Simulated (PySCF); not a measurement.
Field gradients from PBE0/pcSseg-1 densities (PySCF, non-relativistic) at GFN2-xTB geometries, isolated species, one conformer each; χzz is the principal value of largest magnitude, with Q(14N) = 0.02044 b, Q(17O) = −0.0256 b. Where η is near 1, a small change in the tensor can flip the sign of χzz. GFN2-xTB bond lengths can be off by several hundredths of an ångström, more for odd bonds, and the gradients follow them. The basis is small and wasn't made for field gradients, so the couplings can be 20 % off.

(1) These 14N couplings (χzz in MHz, η) are listed in rising order: (-6.532, 0.06); (-4.978, 0.31); (-4.631, 0.05); (-4.398, 0.13); (-3.545, 0.50). Assign them to: the nitrile nitrogen of `C#C/C=C/C(=C/C)/C=C/C#N`; N6 (pyridine-type nitrogen) in `[cH:1]1[cH:2][cH:3][c:4](-[c:5]2[n:6][cH:7][n:8][cH:9][n:10]2)[cH:11][cH:12]1`; N9 (nitrogen bridging silicon atoms) in `[CH3:1][CH2:2][Si@@:3]1([NH2:4])[CH2:5][O:6][CH2:7][SiH2:8][NH:9]1`; the nitrile nitrogen of `N#CC[SiH2]C[SiH2]C=O`; N8 (pyridine-type nitrogen) in `[cH:1]1[cH:2][cH:3][c:4](-[c:5]2[cH:6][n:7][n:8][n:9][cH:10]2)[cH:11][cH:12]1`.

(2) These 17O couplings (χzz in MHz, η) are listed in rising order: (-11.25, 0.36); (-8.826, 0.09); (-5.914, 0.34); (11.91, 0.63); (12.47, 0.97). Assign them to: the cyclic ether oxygen of `CC[Si@@]1(N)COC[SiH2]N1`; the silyl ether oxygen of `C=C[SiH2][C@@H](C#N)O[SiH3]`; the carbonyl oxygen of `N#CC[SiH2]C[SiH2]C=O`; the furan-type oxygen of `[SiH3]Nc1coc([SiH3])c1`; the siloxane oxygen of `N#C[C@H]1CC[SiH2]O[SiH2]1`.

Answers

(1) -6.532 MHz, η 0.06: N8 (pyridine-type nitrogen) in `[cH:1]1[cH:2][cH:3][c:4](-[c:5]2[cH:6][n:7][n:8][n:9][cH:10]2)[cH:11][cH:12]1`; -4.978 MHz, η 0.31: N6 (pyridine-type nitrogen) in `[cH:1]1[cH:2][cH:3][c:4](-[c:5]2[n:6][cH:7][n:8][cH:9][n:10]2)[cH:11][cH:12]1`; -4.631 MHz, η 0.05: the nitrile nitrogen of `C#C/C=C/C(=C/C)/C=C/C#N`; -4.398 MHz, η 0.13: the nitrile nitrogen of `N#CC[SiH2]C[SiH2]C=O`; -3.545 MHz, η 0.50: N9 (nitrogen bridging silicon atoms) in `[CH3:1][CH2:2][Si@@:3]1([NH2:4])[CH2:5][O:6][CH2:7][SiH2:8][NH:9]1`.

(2) -11.25 MHz, η 0.36: the silyl ether oxygen of `C=C[SiH2][C@@H](C#N)O[SiH3]`; -8.826 MHz, η 0.09: the furan-type oxygen of `[SiH3]Nc1coc([SiH3])c1`; -5.914 MHz, η 0.34: the siloxane oxygen of `N#C[C@H]1CC[SiH2]O[SiH2]1`; 11.91 MHz, η 0.63: the carbonyl oxygen of `N#CC[SiH2]C[SiH2]C=O`; 12.47 MHz, η 0.97: the cyclic ether oxygen of `CC[Si@@]1(N)COC[SiH2]N1`.

All sites together:

| nucleus | site | Vzz (au) | η | χzz (MHz) |
| --- | --- | --- | --- | --- |
| 14N | the nitrile nitrogen of C#C/C=C/C(=C/C)/C=C/C#N | -0.964 | 0.05 | -4.631 |
| 14N | N6 (pyridine-type nitrogen) in [cH:1]1[cH:2][cH:3][c:4](-[c:5]2[n:6][cH:7][n:8][cH:9][n:10]2)[cH:11][cH:12]1 | -1.037 | 0.31 | -4.978 |
| 14N | N9 (nitrogen bridging silicon atoms) in [CH3:1][CH2:2][Si@@:3]1([NH2:4])[CH2:5][O:6][CH2:7][SiH2:8][NH:9]1 | -0.738 | 0.50 | -3.545 |
| 14N | the nitrile nitrogen of N#CC[SiH2]C[SiH2]C=O | -0.916 | 0.13 | -4.398 |
| 14N | N8 (pyridine-type nitrogen) in [cH:1]1[cH:2][cH:3][c:4](-[c:5]2[cH:6][n:7][n:8][n:9][cH:10]2)[cH:11][cH:12]1 | -1.360 | 0.06 | -6.532 |
| 17O | the cyclic ether oxygen of CC[Si@@]1(N)COC[SiH2]N1 | -2.074 | 0.97 | 12.47 |
| 17O | the silyl ether oxygen of C=C[SiH2][C@@H](C#N)O[SiH3] | 1.871 | 0.36 | -11.25 |
| 17O | the carbonyl oxygen of N#CC[SiH2]C[SiH2]C=O | -1.980 | 0.63 | 11.91 |
| 17O | the furan-type oxygen of [SiH3]Nc1coc([SiH3])c1 | 1.467 | 0.09 | -8.826 |
| 17O | the siloxane oxygen of N#C[C@H]1CC[SiH2]O[SiH2]1 | 0.983 | 0.34 | -5.914 |

Cost: 8 timed runs behind this (PBE0/pcSseg-1 NMR shielding; inputs of 17 to 23 atoms) took 43 s to 1.9 min of wall time each (median 89 s), on one thread of various Arm Neoverse and Intel Xeon processors (where recorded). Some hosts were shared, so the times are rough.
